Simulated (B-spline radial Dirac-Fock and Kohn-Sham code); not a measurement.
# Sg³⁺: photoemission with 1840 eV photons

System: seaborgium as Sg³⁺, 1s2 2s2 2p6 3s2 3p6 3d10 4s2 4p6 4d10 4f14 5s2 5p6 5d10 5f14 6s2 6p6 6d3 (predicted ground configuration).

Model: a relativistic central-field model (Hartree-Slater potential of the initial state, Latter tail, multipole expansion of the photon field, Dirac-Fock thresholds). Program: a radial B-spline solver. The asymmetry parameter β is from the dipole term alone. Kinetic energies are from the vacuum level. Open shells are spread statistically over j, without multiplet splitting.

The last column is dσ/dΩ = σ/(4π) · [1 + β P₂(cos θ)] at θ = 90° from the polarisation vector of linearly polarised light.

```
subshell  electrons  binding (eV)  kinetic (eV)  σ (kb)      β  dσ/dΩ (kb/sr)
   4p3/2          4        1724.7         115.3     102  -0.21           8.96
   4d3/2          4        1375.2         464.8     146   0.10           11.1
   4d5/2          6        1284.6         555.4     231   0.61           12.7
   4f5/2          6         823.6        1016.4     360   0.79           17.3
   4f7/2          8         798.3        1041.7     457   0.84           21.1
      5s          2         637.9        1202.1    8.86   0.97          0.362
   5p1/2          2         540.0        1300.0    6.56   0.86          0.298
   5p3/2          4         397.9        1442.1    34.2   1.01           1.34
   5d3/2          4         253.9        1586.1    38.3   0.86           1.74
   5d5/2          6         232.9        1607.1    56.8   1.25           1.69
   5f5/2          6         66.38        1773.6    43.4   1.07           1.60
   5f7/2          8         62.77        1777.2    54.1   1.09           1.96
      6s          2         130.1        1709.9    2.19   1.10         0.0782
   6p1/2          2         96.11        1743.9    1.49   1.09         0.0542
   6p3/2          4         69.46        1770.5    6.01   1.12          0.210
   6d3/2        1.2         34.10        1805.9    1.17   0.95         0.0492
   6d5/2        1.8         32.63        1807.4    1.65   1.32         0.0447
```

Branching ratios of the spin-orbit partners (statistical value in brackets): 4d 1.58 (1.50), 4f 1.27 (1.33), 5p 5.22 (2.00), 5d 1.48 (1.50), 5f 1.25 (1.33), 6p 4.02 (2.00), 6d 1.40 (1.50).

Run: 14 s of CPU time on 1 thread of Neoverse-N1 (shared host), peak memory 0.51 GiB.

Values without a named source are computed, but for edge energies of neutral atoms, which are taken from tables.
